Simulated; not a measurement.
Cu(NCMe)(NH2) (C₂H₅CuN₂). Charge 0, multiplicity 1. Geometry PBE-D4/def2-SVP; atoms count from 1.

```xyz
10

Cu   -1.532    0.818    0.153
N     0.011   -0.118    0.020
C     1.029   -0.700   -0.072
C     2.285   -1.415   -0.193
H     2.140   -2.500   -0.009
H     3.022   -1.030    0.541
H     2.707   -1.286   -1.211
N    -3.130    1.670    0.313
H    -3.111    2.425    1.016
H    -3.422    2.136   -0.560
```

**Question.** Estimate the Mulliken populations from the PBE0/def2-TZVP orbitals of the program.

**Answer.** 
```csv
atom,charge (e),d electrons
Cu1,-0.08,9.73
N2,0.12,–
C3,-0.04,–
C4,-0.26,–
H5,0.18,–
H6,0.18,–
H7,0.18,–
N8,-0.71,–
H9,0.21,–
H10,0.21,–
```
Mulliken values and Mayer orders depend strongly on the basis.

**Question.** And the Mayer bond orders between bonded heavy atoms (over 0.3)?

**Answer.** Cu1–N2 0.76 (1.81 Å); Cu1–N8 1.05 (1.82 Å); N2–C3 2.59 (1.18 Å); C3–C4 1.00 (1.45 Å).
